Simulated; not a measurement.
The numbers below are computed, except where a source is named.
Q: These are the eigenvalues of the occupied orbitals of an atom or ion with whole-number occupations (hartree). Code: a radial shooting solver on a logarithmic mesh with Libxc functionals. Model: scalar-relativistic Kohn-Sham, PBE, spin-polarised, spherical densities, finite nucleus; Fermi nuclear charge, rms radius of each element as measured or else 0.836 A^(1/3) + 0.57 fm.

| orbital | eigenvalue |
|---|---|
| 1s up | -4163.434 |
| 1s down | -4163.434 |
| 2s up | -787.3504 |
| 2s down | -787.3133 |
| 2p up | -659.4664 |
| 2p down | -659.4348 |
| 3s up | -208.8885 |
| 3s down | -208.8727 |
| 3p up | -173.2557 |
| 3p down | -173.2383 |
| 3d up | -141.7485 |
| 3d down | -141.7204 |
| 4s up | -63.44252 |
| 4s down | -63.40871 |
| 4p up | -51.75206 |
| 4p down | -51.72027 |
| 4d up | -39.79157 |
| 4d down | -39.75339 |
| 4f up | -27.06353 |
| 4f down | -27.02115 |
| 5s up | -24.40275 |
| 5s down | -24.21498 |
| 5p up | -20.57601 |
| 5p down | -20.36113 |
| 5d up | -16.35855 |

Which element is it, and in what charge state? The configuration may be excited. Open shells, if any, are filled with parallel spins first.

A: Z = 91, protactinium, charge +19: Pa19+ in [Xe] 4f14 5d4. The list shows which subshells hold electrons but not how many an open one holds; the 1s level, -4163.4 hartree, gives Z - s = 91.3 by -(Z - s)^2/2, which with screening and relativity narrows Z to a few neighbours, and the depths of the outer levels then fix element, charge and occupations together.

Cost: the run behind this took 0.35 s of wall time on one thread (processor not recorded).
